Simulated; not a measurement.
Onium cations: PBE-D4/def2-SVP single points on relaxed structures, gas phase. Core potentials for I, no spin–orbit coupling. A dash marks a value that wasn't run or was left out as unsound. The structures are stationary points that may keep the symmetry of their start. Remarks come from the PBE and PBE0 runs and from stability tests at other levels; not every state was tested. HOMO above LUMO (over both spins in singlets and doublets, within one spin in higher multiplets; at PBE or PBE0), or a gap under 0.15 eV within one spin, warns that the state may not be the lowest or that an electron is smeared out.

| species | atoms | state | geometry | HOMO (eV) | LUMO (eV) | gap (eV) | vertical triplet (eV) | point group (within 0.1 Å) | remarks |
| --- | --- | --- | --- | --- | --- | --- | --- | --- | --- |
| 1-ethyl-3-methylimidazolium (C6H11N2⁺) | 19 | singlet | r2SCAN-D4/def2-SVP | -11.08 | -5.93 | 5.15 | – | – | – |
| dibenziodolium (C12H8I⁺) | 21 | singlet | PBE-D4/def2-SVP | -9.86 | -7.67 | 2.19 | 2.65 | C2v | gap within one spin near zero at PBE or PBE0 (triplet) |
| diphenyliodonium (C12H10I⁺) | 23 | singlet | PBE-D4/def2-SVP | -10.32 | -6.80 | 3.52 | 3.67 | – | – |
| bis(4-fluorophenyl)iodonium (C12H8F2I⁺) | 23 | singlet | r2SCAN-D4/def2-SVP | -10.12 | -6.83 | 3.30 | 3.50 | C2 | gap within one spin near zero at PBE or PBE0 (triplet) |
| N-butylpyridinium (C9H14N⁺) | 24 | singlet | PBE-D4/def2-SVP | -11.02 | -7.42 | 3.60 | – | Cs | gap within one spin near zero at PBE or PBE0 (triplet) |
| 1-butyl-3-methylimidazolium (C8H15N2⁺) | 25 | singlet | PBE0-D4/def2-SVP | -10.93 | -5.86 | 5.07 | – | – | – |
| (4-methoxyphenyl)phenyliodonium (C13H12IO⁺) | 27 | singlet | PBE-D4/def2-SVP | -9.13 | -6.43 | 2.70 | 3.21 | – | – |
| methyldiphenylsulfonium (C13H13S⁺) | 27 | singlet | PBE0-D4/def2-SVP | -10.22 | -5.95 | 4.27 | 4.00 | – | – |
| phenacyltetrahydrothiophenium (C12H15OS⁺) | 29 | singlet | PBE-D4/def2-SVP | -9.63 | -6.29 | 3.34 | 3.24 | – | gap within one spin near zero at PBE or PBE0 (triplet) |
| N-butyl-N-methylpyrrolidinium (C9H20N⁺) | 30 | singlet | r2SCAN-D4/def2-SVP | -11.08 | -3.74 | 7.34 | – | – | gap within one spin near zero at PBE or PBE0 (triplet) |
| tris(4-fluorophenyl)sulfonium (C18H12F3S⁺) | 34 | singlet | PBE-D4/def2-SVP | -9.67 | -5.78 | 3.89 | 3.73 | C3 | gap within one spin near zero at PBE or PBE0 (triplet) |
| (4-phenylthiophenyl)diphenylsulfonium (C24H19S2⁺) | 45 | singlet | PBE-D4/def2-SVP | -8.23 | -5.43 | 2.79 | – | – | – |

The gap (eV) runs from 2.19 (dibenziodolium) to 7.34 (N-butyl-N-methylpyrrolidinium). The vertical triplet (eV) runs from 2.65 (dibenziodolium) to 4.00 (methyldiphenylsulfonium).

Cost: 49 of the runs behind this (inputs of 19 to 45 atoms) needed 2.1 s to 8.9 min of wall time each (median 19 s), on 2 to 8 threads of various AMD EPYC, Arm Neoverse and Intel Xeon processors, plus one NVIDIA H100 GPU for 3 of the runs. Of these: PBE-D4/def2-SVP single point (25 runs, 19 to 45 atoms), 2.1 to 31 s each on 2 to 8 threads, plus one NVIDIA H100 GPU for one of the runs; PBE0-D4/def2-SVP single point (2 runs, 34 to 45 atoms), 3 to 16 s each on 2 to 8 threads, plus one NVIDIA H100 GPU for one of the runs; r2SCAN-D4/def2-SVP relaxation (3 runs, 19 to 30 atoms), 23 s to 3 min each on 4 threads; PBE0-D4/def2-SVP relaxation (2 runs, 25 to 27 atoms), 41 s to 8.9 min each on 4 threads. The times give a sense of scale, and aren't a controlled comparison. The hosts and some GPUs were shared, and the program was a development build.
